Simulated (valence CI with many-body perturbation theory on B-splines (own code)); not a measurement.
**Questions on Db LXXIV**

Level of theory: valence CI with perturbative core correlation (CI+MBPT): four valence electrons over a frozen Dirac-Fock core [Ar] 3d10, radial functions for each j: 11 s, 11 p, 9 d, 7 f, 5 g, 2 h, 1 i, with the one-electron correlation potential Σ1 (screened to all orders), the two-electron term Σ2, the three-electron term Σ3, Breit, model QED; selected single and double excitations, second order for the rest (own B-spline code, finite nucleus).

No measured spectrum was set against this ion. As an estimate, large intervals hold to a few tenths of a per cent, small ones and those within an open d or f shell to about a per cent.

Levels are named by their leading jj configuration (3d3/2^4 stands for four electrons in 3d with j = 3/2), which in mixed levels can hold well under half, so a name can repeat and another be missing.

Rates and lifetimes use the calculated energies. Strong lines usually hold to 10 to 20 %, long lifetimes can be off by a factor of two.

**Question.** What is the ground level?

**Answer.** (4s^2 4p1/2^2) J=0, composition 68 % 4s²4p² ³P + 32 % 4s²4p² ¹S.

**Question.** Name the longest-lived excited levels whose lifetime is computed, and their main decay.

**Answer.** (4s^2 4p1/2 4p3/2) J=2 at 652.6 eV lives 3.48 ns, mostly by E2 to (4s^2 4p1/2^2) J=0; (4s^2 4p1/2 4p3/2) J=1 at 646.0 eV lives 660 ps, mostly by M1 to (4s^2 4p1/2^2) J=0.

**Question.** What are the static dipole polarisabilities of the lowest levels?

**Answer.** (4s^2 4p1/2^2) J=0 0.00315 bohr³, of which the core gives 0.000368.

**Question.** How well does LS coupling describe the low levels?

**Answer.** Among the lowest 20 levels the leading LS term, summed over configurations, holds 54 % on average. For single configurations the figures are 53 % in LS and 99 % in jj coupling. Terms mix most in the J = 2 level at 1253.7 eV, where the leading one holds 26 %.

**Question.** What is the ionisation energy?

**Answer.** 6280.8 eV; NIST lists 6280 ± 90 eV (theoretical).

Time and hardware: the run behind this took 3.6 min of wall time on one thread of Arm Neoverse V1. The host was shared, so the time is rough.
